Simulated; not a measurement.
Reactions of C2H4Cl2Si, SMILES `ClC1C[SiH]1Cl`.

Computed with an electronic-structure code on PBE0-D4/def2-TZVP structures; ΔE is electronic, products minus reactants. CCSD(T)/CBS is the MP2 limit (def2-TZVPP, def2-QZVPP) plus CCSD(T) − MP2 in def2-TZVPP, frozen cores. This one scheme is used for every species, atoms too. For atomizations the MP2-based limit and the directly extrapolated one differ by several kJ/mol either way, and by 10 to 25 for some Ge, Se and Sn compounds, so smaller differences from it don't rank the levels. Double bonds are as drawn, so ΔE can hold a change between cis and trans. Functionals use def2-TZVPP. B3LYP here is the variant with VWN-RPA as its local correlation; programs differ in this. No spin–orbit coupling; open shells (•) take unrestricted orbitals. Spin–orbit coupling would lower the free atoms: a little for C, Cl, Si.

```
                                                            reaction  ωB97X-V (kJ/mol)  PBE0-D4 (kJ/mol)  r2SCAN-D4 (kJ/mol)  B3LYP-D4 (kJ/mol)
                    `Cl[C@H]1C[Si@@H]1Cl` + H₂ → `Cl[SiH]1CC1` + HCl               -88               -87                 -85                -85
            `Cl[C@H]1C[Si@@H]1Cl` + H–F → `F[Si@H]1C[C@@H]1Cl` + HCl               -34               -24                 -32                -34
                   `Cl[C@H]1C[Si@@H]1Cl` + H₂ → `ClC1C[SiH2]1` + HCl                71                71                  77                 72
             `Cl[C@H]1C[Si@@H]1Cl` + CH₄ → `C[Si@H]1C[C@H]1Cl` + HCl                92                91                  96                 95
`Cl[C@H]1C[Si@@H]1Cl` + `C/C=N/C` → `C[Si@H]1C[C@H]1Cl` + `C/N=C/Cl`               107               104                 104                105
                   `Cl[C@H]1C[Si@@H]1Cl` → 2 C• + 2 Cl• + 4 H• + Si•              3187              3201                3195               3146
            `Cl[C@H]1C[Si@@H]1Cl` + H–F → `F[C@H]1C[Si@@H]1Cl` + HCl                26                32                  26                 27
```

(1) Give the CCSD(T)/CBS values in the same order. (An estimate is asked.)

Largest T1 diagnostic: 0.012, for Si•.

## Answers

(1) The calculation gave: -88, -29, 72, 91, 110, 3167, 40 kJ/mol.

Wall times of runs on species here (2 to 12 atoms): CCSD(T)/def2-QZVPP single point (4 runs), 0.15 to 4.8 s each on 2 threads; B3LYP-D4/def2-TZVPP single point (12 runs), 0.1 to 6.5 s each on 2 to 4 threads; r2SCAN-D4/def2-TZVPP single point (12 runs), 0.2 to 7 s each on 2 to 4 threads; MP2/def2-QZVPP single point (8 runs), 11 to 36 s each on 2 to 4 threads; PBE0-D4/def2-TZVP relaxation (12 runs), 0.15 to 52 s each on 2 to 4 threads; PBE0-D4/def2-TZVP vibrational analysis (9 runs), 0.15 s to 2.7 min each on 2 to 4 threads. They ran on various AMD EPYC, Arm Neoverse and Intel Xeon processors (where recorded). Some hosts were shared, and the program was a development build.
